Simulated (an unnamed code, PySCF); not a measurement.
Reaction (SMILES): CN(C)[SiH3] -> CN(C)[SiH2] + H atom (the H-Si bond at the site shown breaks; other sites are not compared here)
Geometries: B3LYP-D3(BJ)/def2-TZVP minima from the unnamed code, one conformer each, not searched for the lowest. Frequencies are from the unnamed code or PySCF.
Geometry of the first species:
```
N
C 1 1.4510
H 2 1.0908 1 110.45
H 2 1.0958 3 107.77 1 -120.60
H 2 1.0997 3 107.98 4 -115.87
C 1 1.4510 2 113.53 3 -176.47
H 6 1.0908 1 110.45 2 176.47
H 6 1.0958 7 107.77 1 120.60
H 6 1.0997 7 107.98 8 115.87
Si 1 1.7214 2 121.04 3 26.82
H 10 1.4817 1 108.01 2 -162.72
H 10 1.4817 11 111.23 7 -142.03
H 10 1.4925 11 107.23 12 -116.95
```

Property: bond dissociation energy (enthalpy at 298 K, with B3LYP-D3(BJ) rigid-rotor harmonic-oscillator terms), in eV. Valence correlation only, unless marked. Open shells are spin-unrestricted. No spin-orbit coupling. Non-relativistic. Basis-set limits of correlation are two-point, X^-3; Hartree-Fock from the larger set. [CCSD(T)-MP2]/basis is that difference in the basis named.

```tsv
level	program	bond dissociation energy (eV)	minus last row
HF/STO-3G	unnamed code	4.32	0.42
BLYP-D4/def2-TZVPD	unnamed code + dftd4	3.61	-0.29
PBE0-D3(BJ)/def2-TZVP	unnamed code + dftd3	3.64	-0.26
r2SCAN0/def2-TZVPD	unnamed code	3.68	-0.22
HSE06-D4/def2-TZVPD	unnamed code + dftd4	3.63	-0.27
MP2/aug-cc-pV(D+d)Z	unnamed code	3.60	-0.30
RI-MP2/CBS(cc-pV(T+d)Z,cc-pV(Q+d)Z)+[CCSD(T)-MP2]/cc-pV(T+d)Z	unnamed code	3.90	0.00
```
